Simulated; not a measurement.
Here is a job for the program.
Input:
```yaml
crystal:
  periodic: [false, false, false]
  atoms:
    - {symbol: C, position_ang: [0.10804451, -0.02014267, 0.05301784]}
    - {symbol: C, position_ang: [-0.02348883, -0.00562308, 1.23988840]}
    - {symbol: C, position_ang: [-0.01689250, 0.02328513, -1.21563368]}
    - {symbol: H, position_ang: [0.00433225, 0.92704282, 1.90563964]}
    - {symbol: H, position_ang: [0.02119852, -0.87499088, 1.73978603]}
    - {symbol: H, position_ang: [0.89699911, 0.03660401, -1.78072803]}
    - {symbol: H, position_ang: [-0.97171632, 0.02958347, -1.86594425]}
basis:
  gaussian:
    orbitals: def2-SV_P_.json
hamiltonian:
  xc: pbe
relax: {}
```
The basis file holds def2-SV(P) in the JSON format of the Basis Set Exchange.

Estimate the total energy at the end of the optimisation that the program with PBE/def2-SV(P) returns for this input.

-116.3998 Eh

Predict the Mulliken (on the basis functions themselves) charges in atom order from PBE/def2-SV(P).

C1 0.23, C2 -0.40, C3 -0.40, H4 0.14, H5 0.14, H6 0.14, H7 0.14

Give the number of basis functions at the level PBE/def2-SV(P).

50

Predict the dipole moment from PBE/def2-SV(P).

0.00 D
